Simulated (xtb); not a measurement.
H2Al2Br4, singlet, from a rough starting geometry (GFN-xTB shapes and energies of metal compounds can be far from the true ones).

Here is a job for xtb.
```
$ xtb mol.xyz --gfn 2 --opt vtight --json

# file mol.xyz
8

Al     1.33142205     0.01750429     0.02896221
Al    -1.31910225     0.04106161    -0.02655469
H      0.02726075     1.17300497     0.05181826
Br     2.18303327     0.00231862     2.02181593
Br     2.16699249    -0.02669494    -2.02240747
H      0.01491724    -1.20598250    -0.01733545
Br    -2.22125800     0.01111074     2.03391091
Br    -2.20979410    -0.02717706    -2.08150665
```

Task: Estimate the total energy at the end of the optimisation that xtb with GFN2-xTB returns for this input.

Result: -19.7986 Eh

Task: What is the computed dipole moment (GFN2-xTB)?

Result: 0.00 D

Task: Give the HOMO-LUMO gap at the level GFN2-xTB.

Result: 4.54 eV
